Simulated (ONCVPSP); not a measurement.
**Before and after: ONCV potential for Pa**

Pa, optimised norm-conserving Vanderbilt (ONCV), made with ONCVPSP 4.0.1 (PBE, scalar-relativistic). Core [Xe] 4f14 5d10, reference 5f2 6s2 6p6 6d1 7s1.5 (charge +0.5). Waves: 6s+7s: rc 2.10 bohr, ncon 5, nbas 8, qcut 4.5 1/bohr, 2 projectors; 6p: rc 1.90 bohr, ncon 5, nbas 8, qcut 3.5 1/bohr, 2 projectors, debl 2.3 Ha; 6d: rc 4.00 bohr, ncon 4, nbas 8, qcut 4.4 1/bohr, 2 projectors, debl 2.1 Ha; 5f: rc 1.70 bohr, ncon 4, nbas 9, qcut 9.6 1/bohr, 3 projectors, debl 1.2 Ha. Local part: polynomial inside 1.50 bohr (lpopt 2, dvloc0 6 Ha). Core correction: Teter function, fcfact 2.25, rcfact 1.4.

All-electron outer shells of the reference configuration (PBE, scalar-relativistic, ld1.x):

```csv
shell,level (eV),outermost node (bohr),outermost maximum (bohr)
5d,-95.94,0.43,0.82
6s,-48.52,0.80,1.39
6p,-25.25,0.91,1.65
7s,-6.57,1.79,3.50
5f,-5.18,0.45,1.11
6d,-4.98,1.10,2.43
```

Change: p: rc 1.66.

Cutoffs: the cutoffs (Ha) at which the residual kinetic energy of the hardest occupied pseudo-wave falls to 1 and 0.1 mHa per electron; they do not see the model core or the augmentation charge, which bear on the density cutoff. Errors are all-electron minus pseudo energies relative to the spin-unpolarised reference configuration.

Problem. How do hardness, ghosts and transferability respond?

Solution. The potential gets neither clearly harder nor softer (43 Ha and 52 Ha → 37 Ha and 65 Ha); the f channel sets the loose cutoff, while the largest relative change is in p, which becomes softer; the errors of the 4 common tests hardly move; neither file shows a bound ghost.

| quantity | base | changed |
| --- | --- | --- |
| cutoff, loose | 43 Ha | 37 Ha |
| cutoff, tight | 52 Ha | 65 Ha |
| loose cutoff by channel | s 25 Ha, p 43 Ha, d 4.7 Ha, f 37 Ha | s 25 Ha, p 35 Ha, d 4.7 Ha, f 37 Ha |
| bound ghosts | none | none |
| GHOST(+) flags under 300 eV | s at 197.7 eV | s at 197.7 eV |
| error for 5f2 6s2 6p6 6d1 7s2, meV [ΔE -2.67 eV] | +1.5 | +1.5 |
| error for 5f2 6s2 6p6 6d1 7s1, meV [ΔE 3.91 eV] | -2.1 | -2.1 |
| error for 5f2 6s2 6p6 6d1 7s0, meV [ΔE 15.74 eV] | -8.2 | -8.2 |
| error for 5f2 6s2 6p6 6d1.5 7s1.5, meV [ΔE -1.76 eV] | -0.5 | -0.5 |
| s: phases at 2.13 bohr within 0.05 rad from the reference energy up to (Ha; the scan ends near 5) | to the end of the scan | to the end of the scan |
| d: phases at 4.06 bohr within 0.05 rad from the reference energy up to (Ha; the scan ends near 5) | 4.3 | 4.3 |
| f: phases at 1.73 bohr within 0.05 rad from the reference energy up to (Ha; the scan ends near 5) | to the end of the scan | to the end of the scan |
| rms error of d²Exc/dni dnj with the model core, mHa | 2.34 | 2.34 |

Cost: two timed runs behind this took 11 s of wall time each, on one thread (processor not recorded).
